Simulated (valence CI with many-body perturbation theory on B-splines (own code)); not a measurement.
# Isoelectronic trend, 32 electrons, As+ to Mc83+

Calculated by configuration interaction combined with many-body perturbation theory (CI+MBPT): four valence electrons over a frozen Dirac-Fock core [Ar] 3d10, radial functions for each j: 11 s, 11 p, 9 d, 7 f, 5 g, 2 h, 1 i, with the one-electron correlation potential Σ1, the two-electron term Σ2, the three-electron term Σ3, Breit, model QED; selected CI, second order for the rest, scaled by the run's own slope (own B-spline code, finite nucleus). Basis and details of the method differ along the sequence, and some ions are missing.

Excitation energies in eV above the lowest level of each ion. Labels name the leading LS component, so a column can jump where levels mix; a blank means that no level of the computed list carries the label, and where several do, the lowest of them is shown. The ionisation energies from NIST are mostly theoretical or semi-empirical. By estimate, excited configurations hold to about 0.1 % in light ions and 0.5 % in heavy ones, terms of the ground configuration to 0.5 to 2 %, and small fine-structure intervals to 10 cm⁻¹ or more; near the neutral end and where shells cross, configurations can be misplaced by 0.1 to 0.6 eV.

```csv
Ion,Lowest level,IE (eV),"IE, NIST (eV)",4s²4p² ³P_2,4s4p³ ³P°_2,4s²4p4d ³D°_1,4s²4p4d ³F°_3,4s4p³ ³D°_3,4s4p³ ³P°_0,4s4p³ ³P°_1
As+,4s²4p² ³P_0,18.555,18.5892,0.3142,10.51,,11.06,9.164,10.45,10.45
Sr6+,4s²4p² ³P_0,105.03,104 ± 2,1.555,23.81,,32.08,21.11,23.60,23.69
Ru12+,4s²4p² ³P_0,272.62,271 ± 3,4.636,42.76,61.56,57.33,38.25,41.76,42.24
In17+,4s²4p² ³P_0,463.55,462 ± 3,9.234,,84.87,80.68,56.86,61.18,62.27
Xe22+,4s²4p² ³P_0,701.4,700 ± 4,32.52,,110.3,107.5,81.18,86.31,88.20
Pr27+,4s²4p² ³P_0,987.1,985 ± 4,54.36,144.5,140.4,139.0,113.2,119.2,121.9
Gd32+,4s²4p² ³P_0,1322,1321 ± 4,85.97,200.5,176.6,176.8,155.0,162.2,165.0
Tm37+,4s²4p² ³P_0,1707.9,1706 ± 4,130.2,145.3,212.6,223.7,208.8,218.3,224.6
W42+,4s²4p² ³P_0,2147,2149.1 ± 2.1,190.7,187.7,262.8,271.9,288.0,291.1,298.0
Au47+,4s²4p² ³P_0,2642,2640 ± 4,271.6,240.9,322.9,341.6,379.4,385.1,393.0
At53+,4s²4p² ³P_0,3314.3,3312 ± 5,403.6,323.1,412.6,444.5,526.7,533.6,542.8
Th58+,4s²4p² ³P_0,3944.7,3943 ± 6,550.8,411.1,506.3,552.1,687.8,695.4,705.7
Es67+,4s²4p² ³P_0,5258.7,5260 ± 40,933.1,630.1,734.6,814.3,1097,1106,1118
Rf72+,4s²4p² ³P_0,6101.4,6100 ± 70,1234,796.8,906.4,1011,1414,1423,1437
Mt77+,4s²4p² ³P_0,7037.7,7030 ± 120,1623,1007,1122,1257,1819,1827,1842
Mc83+,4s²4p² ³P_0,8305.2,,2243,1332,1458,1637,2454,2462,2479
```

Task: Does the computed ground configuration or its J change in this range?

Result: No, it stays 4s²4p² with J = 0; its leading component is 94 % ³P at the start and 67 % ³P at the end, where the leading jj configuration holds 100 %.

Shares of the ionisation energy in eV, for some of the ions:

```tsv
Ion	Σ1	Σ2	Σ3	Breit	QED
As+	0.420	-0.169	-0.00328	-0.00632	0.00259
Ru12+	1.13	-0.119	-0.0666	-0.169	0.0131
Xe22+	1.43	-0.0150	-0.104	-0.578	0.0262
Gd32+	1.66	0.0989	-0.130	-1.36	0.0296
W42+	1.85	0.227	-0.150	-2.66	-0.00326
At53+	2.06	0.397	-0.170	-4.96	-0.140
Es67+	2.37	0.695	-0.195	-9.86	-0.647
Mt77+	2.65	1.01	-0.214	-15.5	-1.42
```

Run times: 16 timed runs behind this needed 2.9 to 8.1 min of wall time each (median 3.7 min), on one thread of various AMD EPYC, Arm Neoverse and Intel Xeon processors. The hosts were shared with other jobs, which can slow a run.
